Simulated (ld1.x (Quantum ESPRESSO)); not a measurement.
**Building the TM potential for Cd (PBE, scalar-relativistic).**

* Element: Cd (Z = 48)
* Generator: ld1.x (Quantum ESPRESSO) 7.5
* Type: norm-conserving Troullier–Martins (Kleinman–Bylander form)
* Functional: PBE
* Relativity: scalar-relativistic
* Frozen core: [Kr]
* Valence charge: 12
* Reference configuration: 4d10 5s1.75 5p0.25
* Partial waves: 5s (bound): rc 1.70 bohr; 5p (bound): rc 2.65 bohr; 4d (bound): rc 0.35 bohr
* Local potential: all-electron potential smoothed inside 0.65 bohr (lloc = -2)
* Core correction: Bessel-smoothed model core inside 0.30 bohr

All-electron outer shells of the reference configuration (PBE, scalar-relativistic, ld1.x):

```json
{"shell": "4s", "level (eV)": "-106.46", "outermost node (bohr)": "0.43", "outermost maximum (bohr)": "0.79"}
{"shell": "4p", "level (eV)": "-67.51", "outermost node (bohr)": "0.43", "outermost maximum (bohr)": "0.84"}
{"shell": "4d", "level (eV)": "-12.26", "outermost node (bohr)": "0.42", "outermost maximum (bohr)": "0.98"}
{"shell": "5s", "level (eV)": "-6.02", "outermost node (bohr)": "1.06", "outermost maximum (bohr)": "2.32"}
{"shell": "5p", "level (eV)": "-1.45", "outermost node (bohr)": "1.20", "outermost maximum (bohr)": "3.29"}
```

(1) Is a potential produced?

## Answers

(1) No. ld1.x (Quantum ESPRESSO) 7.5 stopped with "run_pseudo: Errors in PS-KS equation": the pseudo-atom solver did not find the valence states with the expected number of nodes, which is the usual sign of a ghost state. The 4d radius of 0.35 bohr lies inside the outermost node of the all-electron wave at 0.42 bohr. Before that it printed "Warning: n=3, l=2 expected 0 nodes, found 1".

Time and hardware: the calculation behind this lasted 0.38 s of wall time on one thread (processor not recorded).
